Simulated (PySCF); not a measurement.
A GIAO shielding run with PySCF (density fitting, non-relativistic, gas phase) on `CN([SiH2]P)C(C)(C)C`, C₅H₁₆NPSi:

```
$ OMP_NUM_THREADS=1 python probes_run.py task.json out

{"job": {"kind": "nmr", "xc": "PBE0", "basis": "pcSseg-1"}, "charge": 0, "multiplicity": 1}
C      0.768617    -1.657616     0.139297
N      0.436310    -0.247794     0.156138
Si     1.618421     0.951671    -0.172577
P      3.585499    -0.073401    -0.493719
C     -0.993186     0.067344     0.130460
C     -1.777233    -0.873704     1.054544
C     -1.530692    -0.052240    -1.301669
C     -1.221898     1.495282     0.624196
H      0.551751    -2.124336     1.103306
H      1.834526    -1.775906    -0.057169
H      0.224608    -2.194204    -0.641918
H      1.400406     1.722438    -1.412792
H      1.717080     1.906518     0.944701
H      4.287365     1.111479    -0.547293
H      3.866752    -0.243340     0.846455
H     -1.350694    -0.859652     2.054481
H     -1.778437    -1.894420     0.683738
H     -2.809983    -0.539983     1.118816
H     -1.394050    -1.059958    -1.685432
H     -2.591564     0.182960    -1.328741
H     -1.000668     0.638859    -1.951616
H     -0.806838     1.620051     1.619588
H     -0.759060     2.218188    -0.038752
H     -2.288768     1.701527     0.663909
```

Hardware: 1 thread of an Arm Neoverse V2, shared host. The job also computes population analyses, field gradients.

Question: How large is the calculation?

Answer: 82 electrons, 230 basis functions and 1233 auxiliary functions.

Question: How long does it take, and how much memory does it need?

Answer: 64 s of wall time, with 13 SCF cycles and 4 response iterations; peak memory 1.1 GiB. Times on a shared host scatter by some tens of per cent.
